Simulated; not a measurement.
A geometry optimisation was started from the structure below. SiCH2, start arrangement: twisted.

```xyz
4

Si    -0.3337    -0.2514    -0.9053
C     -0.3337    -0.2514     0.9648
H      1.0011    -0.2514    -1.3881
H     -0.3337     0.7544     1.3286
```
Charge 0, spin multiplicity 1.

Q: Does this structure survive relaxation with frozen-core CCSD(T)/def2-TZVP, restricted, and what comes out?

A: After 9 energy evaluations the energy has fallen by 29.1 kcal/mol and the network of the start is kept, and the end is a trans-bent chain H–Si–C–H. The end point (Cs): minimum.

Final geometry:
```xyz
4

Si    -0.1654    -0.0832    -0.8529
C     -0.1596     0.1831     0.7872
H      0.9842    -0.6014    -1.6259
H     -0.6592     0.5017     1.6916
```

Another start of this set ends 35.2 kcal/mol lower at this level (C=[Si]; C2v). The log notes that the restricted HF determinant, a minimum among restricted ones, is lowered by spin polarisation, as is common in HF with low-lying triplets, stretched bonds or diradicals. The multiplicity was held at 1; other spin states were not compared, and one may lie lower. The T1 diagnostic is 0.059, a warning sign for a single-reference method. Bonds are judged by distance (1.2 times the sum of covalent radii, 1.32 for bridging hydrogen, 1.5 where pieces are held stiffly; atoms across a flat four-ring of two O, N, S or halogen bridges, and doubly bridged s-block atoms, are not joined).
